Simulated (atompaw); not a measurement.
**Pseudopotential generation for Mn (Z = 25): PAW (atompaw), PBEsol, scalar-relativistic.**

| Quantity | Value |
| --- | --- |
| Element | Mn (Z = 25) |
| Generator | atompaw 4.2.0.5 |
| Type | PAW |
| Functional | PBEsol |
| Relativity | scalar-relativistic |
| Frozen core | [Ne] |
| Valence charge | 15 |
| Reference configuration | 3s2 3p6 3d4 4s0 4p0 (charge +3) |
| Partial waves | 3s (bound); 4s (bound, empty); 3p (bound); 4p (bound, empty); 3d (bound); 3d channel at -1.35 Ry |
| Local potential | ultrasoft scheme with l = 3 at 0 Ry, radius 1.15 bohr |
| Core correction | smooth core density matched at 0.85 bohr |
| Augmentation charge | sinc compensation charge, radius 1.20 bohr; PAW radius 1.25 bohr; waves and projectors: bloechl |

All-electron outer shells of the reference configuration (PBEsol, scalar-relativistic, ld1.x):

| shell | level (eV) | outermost node (bohr) | outermost maximum (bohr) |
| --- | --- | --- | --- |
| 2p | -666.77 | – | 0.19 |
| 3s | -121.55 | 0.34 | 0.74 |
| 3p | -90.14 | 0.31 | 0.75 |
| 3d | -41.16 | – | 0.74 |
| 4s | -29.88 | 1.02 | 2.10 |
| 4p | -23.14 | 1.10 | 2.38 |

Q: Is a potential produced?

A: No. atompaw 4.2.0.5 stopped with "atompaw: terminating projector 1000": the iteration for the Blöchl projector did not settle.

Run time: the atompaw run behind this lasted 0.72 s of wall time on one thread (processor not recorded).
